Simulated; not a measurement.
The numbers below are computed, except where a source is named.
Species: Pu III. Configuration: [Rn] 5f6. Level of theory: scalar-relativistic Kohn-Sham, BLYP, spin-polarised, spherical densities, point nucleus; open shells are filled with parallel spins first (spin-orbit coupling, left out, can overturn this in heavy ions) (a radial shooting solver on a logarithmic mesh with Libxc functionals).

Normalised radial functions P(r) = r R(r), r in bohr:

r            5d up  6s down
0.0008573   0.0000   0.0647
0.001181    0.0000   0.0785
0.001613    0.0001   0.0933
0.002221    0.0002   0.1090
0.003034    0.0005   0.1227
0.004145    0.0012   0.1318
0.005709    0.0029   0.1311
0.007799    0.0064   0.1136
0.01074     0.0143   0.0711
0.01467     0.0307   0.0016
0.02021     0.0643  -0.0908
0.0276      0.1250  -0.1731
0.03801     0.2274  -0.1942
0.05193     0.3616  -0.0975
0.07152     0.4832   0.1110
0.09771     0.4691   0.2725
0.1346      0.1811   0.1664
0.1838     -0.3304  -0.1960
0.2511     -0.7016  -0.3825
0.3458     -0.4416   0.0038
0.4725      0.4088   0.5185
0.6507      1.1669   0.3292
0.8889      1.1896  -0.4823
1.224       0.6867  -1.0027
1.672       0.2410  -0.8209
2.303       0.0459  -0.3691
3.146       0.0045  -0.0949
4.333       0.0002  -0.0115
5.919       0.0000  -0.0006
8.152       0.0000  0.0000
11.14       0.0000  0.0000

5d up: eigenvalue -119.90 eV, 2 radial nodes at r = 0.152, 0.412 bohr, <r> = 0.845 bohr, 90 % of the charge inside 1.23 bohr. 6s down: eigenvalue -60.274 eV, 5 radial nodes at r = 0.0148, 0.0611, 0.157, 0.345, 0.746 bohr, <r> = 1.42 bohr, 90 % of the charge inside 2.03 bohr.

Time and hardware: the calculation behind this took 0.42 s (wall time) on one thread (processor not recorded).
